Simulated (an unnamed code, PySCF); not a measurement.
## A small calculation by hand: transport gap, exciton binding and injection barriers

octasulfur (S₈), SMILES S1SSSSSSS1.

Coordinates come from a B3LYP-D3(BJ)/def2-SVP optimisation, which ended in a ring conformation of Cs symmetry, not the D4d crown that is the most stable form of S₈. All values below belong to this Cs conformation and should not be taken for those of ordinary crown S₈.

Gas-phase, vertical values: ionisation energy 8.37 eV and electron affinity 1.19 eV from ΔSCF with PBE0/def2-SVPD (unnamed code); S1 3.01 eV and T1 2.48 eV from TDA-PBE0/def2-SVPD (PySCF). Assume, for the exercise, a film of permittivity 3.5, a cavity radius of 7.0 Å and electrodes of work function 5.3 eV (anode) and 2.9 eV (cathode), with aligned vacuum levels.

Question: Work out the fundamental gap and exciton binding energy in the gas phase, the levels in the film by Born's model, the injection barriers and the thermal weight of S1 against T1 at 298 K.

Answer: 
Fundamental gap IE − EA = 7.18 eV; exciton binding = gap − S1 = 4.17 eV.
Born polarisation P = (14.3996 eV Å / 2r)(1 − 1/ε) = 0.73 eV. Film: IE = 7.64 eV, EA = 1.92 eV, transport gap 5.72 eV; with S1 unchanged the binding falls to 2.71 eV.
Hole barrier IE − Φ(anode) = 2.34 eV; electron barrier Φ(cathode) − EA = 0.98 eV (a negative value means no barrier, and the level would pin).
ΔE(ST) = S1 − T1 = 0.53 eV, and the triplet has three sublevels, so the ratio S1/T1 is (1/3) exp(−ΔE/kT) = 3.7e-10 with kT = 0.02569 eV: too wide a gap for thermal return to the singlet. All inputs carry the errors of their functional, and relaxed states would shift them.
